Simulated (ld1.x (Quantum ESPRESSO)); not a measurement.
**Pseudopotential generation for neptunium: PAW, PBE, scalar-relativistic.**

```json
{
  "Element": "neptunium",
  "Generator": "ld1.x (Quantum ESPRESSO) 7.5",
  "Type": "PAW",
  "Functional": "PBE",
  "Relativity": "scalar-relativistic",
  "Frozen core": "[Xe] 4f14",
  "Valence charge": "25",
  "Reference configuration": "5d10 5f4 6s2 6p6 6d1 7s1.5 7p0 (charge +0.5)",
  "Partial waves": "6s (bound): rcut 1.80, rcutus 2.15 bohr; 7s (bound): rcut 1.80, rcutus 2.15 bohr; 6p (bound): rcut 2.90, rcutus 3.60 bohr; 7p (bound, empty): rcut 2.90, rcutus 3.60 bohr; 5d (bound): rcut 1.35, rcutus 1.65 bohr; 6d (bound): rcut 1.35, rcutus 1.65 bohr; 5f (bound): rcut 1.20, rcutus 1.55 bohr; 5f channel at 0.8 Ry: rcut 1.20, rcutus 1.55 bohr",
  "Local potential": "all-electron potential smoothed inside 3.05 bohr (lloc = -1)",
  "Core correction": "Bessel-smoothed model core inside 1.25 bohr",
  "Augmentation charge": "BESSEL, radius 1.15 bohr"
}
```

Calculated quality:

| Property | Result |
| --- | --- |
| Cutoffs needed | 70 Ry and 110 Ry (the cutoffs (Ry, on a coarse ladder) from which the occupation-weighted sum of valence levels, in a spherical-Bessel basis at the reference potential, stays within 10 and 1 mRy of its value at 400 Ry) |
| Ghost test | no extra level below or beside the all-electron valence levels (s, p, d, f tested) (spherical-Bessel basis up to 400 Ry, 20 bohr box) |
| Largest excitation error | +47 meV (all-electron minus pseudo) for 5d10 5f4 6s2 6p6 6d0 7s0 7p0, out of 7 test configurations |
| Lowest eigenvalue of the overlap operator | 0.26 (s channel) |

Generation and tests took about 3.4 s on one core of a shared server CPU.
